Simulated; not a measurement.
Species: Sg II. Configuration: [Rn] 5f14 6d3.5 7s1.5 (fractional occupations, a model configuration).

All-electron calculation, scalar-relativistic Kohn-Sham, BLYP, spin-unpolarised, spherical densities, point nucleus. Program: a radial shooting solver on a logarithmic mesh with Libxc functionals.

Energy parts (Ry):
total: -81070.9892
kinetic: 103826.1390
electron-nucleus: -212956.1167
Hartree: 29292.0392
exchange-correlation: -1233.0507

Orbitals (lengths in bohr, moments of r in powers of bohr):
| orbital | occ. | eigenvalue (Ry) | <r^2> |
|---|---|---|---|
| 1s | 2 | -12241.63 | 0.0001685 |
| 2s | 2 | -2427.133 | 0.002473 |
| 2p | 6 | -1882.221 | 0.002455 |
| 3s | 2 | -640.0027 | 0.01599 |
| 3p | 6 | -493.5717 | 0.01854 |
| 3d | 10 | -395.9642 | 0.01569 |
| 4s | 2 | -176.9817 | 0.07190 |
| 4p | 6 | -129.5860 | 0.08875 |
| 4d | 10 | -92.39429 | 0.09571 |
| 4f | 14 | -56.27899 | 0.08821 |
| 5s | 2 | -43.39350 | 0.2846 |
| 5p | 6 | -27.93059 | 0.3767 |
| 5d | 10 | -14.79220 | 0.4965 |
| 6s | 2 | -7.31030 | 1.294 |
| 6p | 6 | -3.56067 | 2.106 |
| 5f | 14 | -2.77649 | 0.8833 |
| 7s | 1.5 | -1.01978 | 8.877 |
| 6d | 3.5 | -0.82452 | 5.638 |

The highest occupied level is 6d at -11.218 eV. The density falls to 0.001 e/bohr^3 at r = 4.44 bohr.

The run behind this took 0.37 s on one thread (processor not recorded).
